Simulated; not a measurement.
Job for the program: R-CCSD(T)/cc-pVTZ on BH5O (SMILES B.O), atoms moved off the minimum.

Input:
```yaml
crystal:
  periodic: [false, false, false]
  atoms:
    - {symbol: B, position_ang: [0.90530891, 0.02863245, 0.44976578]}
    - {symbol: H, position_ang: [1.27159394, -1.08461757, 0.38204328]}
    - {symbol: H, position_ang: [1.45637220, 0.83385167, -0.26134891]}
    - {symbol: H, position_ang: [0.65072275, 0.68042159, 1.40610193]}
    - {symbol: O, position_ang: [-0.80176178, -0.18350804, -0.26793464]}
    - {symbol: H, position_ang: [-0.70734490, -0.51383453, -1.27937916]}
    - {symbol: H, position_ang: [-1.12652918, 0.84044418, -0.40332861]}
basis:
  gaussian:
    orbitals: cc-pVTZ
magnetization: {spin_polarized: false}
correlation: {method: ccsd_t, electrons: outside_noble_gas}
scf: {lower_state_search: off}
output: {forces: true}
```

Output:

```
WARN dft: RAYON_NUM_THREADS=1 ignored (pool sized by the plan → 1); use --threads N
Functional definition: HF
these checks for a lower state are left out or cut short: starts, cluster_reference, orbital_swaps, neighbouring_geometries, increment
integrals: 0.23 GiB planned
735 factors; integrals over basis functions are off by at most 1.1e-3 eV
mean field: 0.21 GiB planned
mean field evaluation 1: about -2785.6095 eV, gradient 2.6e1 eV
mean field evaluation 2: about -2785.6125 eV, gradient 2.6e1 eV
mean field evaluation 4: about -2787.3310 eV, gradient 3.4e0 eV
mean field evaluation 8: about -2787.3672 eV, gradient 3.2e-4 eV
mean field -2787.36719093 eV, -102.4338549212 hartree, gradient 1.7e-6 eV, S^2 0.000000; 0 other end points of the search recorded, 0 dependent functions left out
2 core orbitals not correlated
reference -2787.36719093 eV, -102.4338549212 hartree; 7, 7 occupied and 121, 121 virtual orbitals, 735 factors
densities: 1.03 GiB planned
second order -10.88905353 eV of doubles, -0.00000000 eV of singles
coupled cluster: 0.63 GiB planned
cycle   1  -11.16541539 eV  change   -2.8e-1 eV  update   6.9e-2
cycle   2  -11.47287314 eV  change   -3.1e-1 eV  update   2.0e-2
cycle   3  -11.52993995 eV  change   -5.7e-2 eV  update   9.2e-3
cycle   4  -11.52492710 eV  change    5.0e-3 eV  update   2.1e-3
cycle   5  -11.52631066 eV  change   -1.4e-3 eV  update   9.4e-4
cycle   6  -11.52633915 eV  change   -2.8e-5 eV  update   2.9e-4
cycle   7  -11.52623336 eV  change    1.1e-4 eV  update   1.1e-4
cycle   8  -11.52625142 eV  change   -1.8e-5 eV  update   4.3e-5
cycle   9  -11.52624353 eV  change    7.9e-6 eV  update   1.4e-5
cycle  10  -11.52623801 eV  change    5.5e-6 eV  update   4.9e-6
perturbative correction -0.36997958 eV, -0.0135964987 hartree
the calculation of the forces begins
Total energy: -2799.26340852 eV, -102.8710328541 hartree
Atom 0 at     0.905309     0.028632     0.449766 Å, force    -0.209748     1.164451    -0.748582 eV/Å
Atom 1 at     1.271594    -1.084618     0.382043 Å, force     0.072476    -0.490604     0.335445 eV/Å
Atom 2 at     1.456372     0.833852    -0.261349 Å, force    -0.095581    -0.342284    -0.642173 eV/Å
Atom 3 at     0.650723     0.680422     1.406102 Å, force    -0.404290    -0.571066     0.781915 eV/Å
Atom 4 at    -0.801762    -0.183508    -0.267935 Å, force    -0.313181     2.861970    -3.683135 eV/Å
Atom 5 at    -0.707345    -0.513835    -1.279379 Å, force    -0.212509     1.156186     3.479068 eV/Å
Atom 6 at    -1.126529     0.840444    -0.403329 Å, force     1.162833    -3.778654     0.477463 eV/Å
Dipole moment:    -0.594967     0.121924    -0.575902 e Å
Checks for a lower state left out: starts, cluster_reference, orbital_swaps, neighbouring_geometries, increment
```

Self-consistency was reached.

Cost: about 60 core-seconds (a rough figure).
